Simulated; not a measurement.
Tuning the range parameter of LC-ωPBE so that −HOMO meets the ionisation energy; basis def2-SVP. System: Ga(AsMe3)H3 (C₃H₁₂AsGa). Total charge 0; singlet. Geometry: r2SCAN-D4/def2-SVP. The ionised state is a doublet.

Geometry of the singlet:

```xyz
17

Ga    1.810    1.756    0.574
As    0.039    0.032    0.012
C     0.587   -1.437   -1.140
C    -0.755   -0.915    1.515
C    -1.538    0.697   -0.916
H    -0.250   -2.126   -1.326
H     1.414   -1.980   -0.659
H     0.949   -1.028   -2.094
H     0.037   -1.448    2.061
H    -1.217   -0.185    2.195
H    -1.515   -1.634    1.171
H    -2.021    1.465   -0.295
H    -1.227    1.160   -1.863
H    -2.250   -0.117   -1.118
H     2.130    2.260   -0.886
H     2.859    0.804    1.267
H     0.948    2.697    1.501
```

```
ω (1/bohr)  HOMO (eV)  LUMO (eV)  vertical IE (eV)  HOMO + IE (eV)
       0.1      -7.65       1.42              9.05            1.40
      0.15      -8.27       1.91              9.15            0.88
       0.2      -8.80       2.27              9.27            0.48
       0.3      -9.61       2.69              9.51           -0.10
```

Problem. Where does the tuning condition hold?

Solution. Near ω = 0.28 bohr⁻¹, by linear interpolation.

Time and hardware: 8 timed runs behind this (inputs of 17 atoms) took 3.3 to 22 s of wall time each (median 7.8 s), on 2 threads of AMD EPYC 7R13. Launch command: `dft run in.yaml --threads 2 --pin off --events-out ev --progress --plain --max-ram 32768MiB --backend cpu`. The hosts were shared with other jobs. The program was a development build.
